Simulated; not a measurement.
Species: Ta2+. Configuration: [Xe] 4f14 5d3. Calculated with a radial shooting solver on a logarithmic mesh with Libxc functionals: Dirac Kohn-Sham, PBE, spin-unpolarised, spherical densities, finite nucleus; open shells fill j = l - 1/2 first; Fermi nuclear charge, rms radius 5.3507 fm.

Radial electron density D(r) = 4 pi r^2 rho(r):

r (bohr)   D(r) (e/bohr)
0.0009278          6.569
0.001071           8.214
0.001237           10.23
0.001429           12.70
0.001664           15.88
0.001921           19.52
0.002219           23.85
0.002583           29.25
0.002983           35.20
0.003445           41.99
0.003979           49.56
0.004632           58.28
0.00535            67.00
0.006178           75.82
0.007192           84.73
0.008306           92.21
0.009593           98.12
0.01108            101.9
0.0129             103.2
0.0149             101.9
0.0172             98.64
0.02003            94.49
0.02313            91.64
0.02671            91.70
0.03085            96.00
0.03591            105.2
0.04147            116.6
0.0479             127.1
0.05576            132.9
0.06439            130.5
0.07437            121.4
0.08589            110.1
0.09999            103.0
0.1155             105.2
0.1334             114.0
0.1552             121.4
0.1793             117.2
0.2071             100.3
0.2391             78.52
0.2784             63.30
0.3215             62.30
0.3713             69.21
0.4323             73.25
0.4992             67.21
0.5765             53.47
0.6658             38.52
0.7751             26.79
0.8952             20.31
1.034              16.42
1.204              13.01
1.39               9.702
1.605              6.587
1.854              4.092
2.158              2.300
2.492              1.270
2.879             0.6723
3.351             0.3203
3.87              0.1423
4.469            0.05402
5.162            0.01668
6.009           0.003663
6.94           0.0006433

D(r) has 4 maxima, at r = 0.0128, 0.0576, 0.160, 0.429 bohr, and minima at 0.0249, 0.104, 0.302 bohr, inside which lie 2.02, 11.16, 29.85 electrons.

Cost: the calculation behind this took 0.25 s on one thread (processor not recorded).
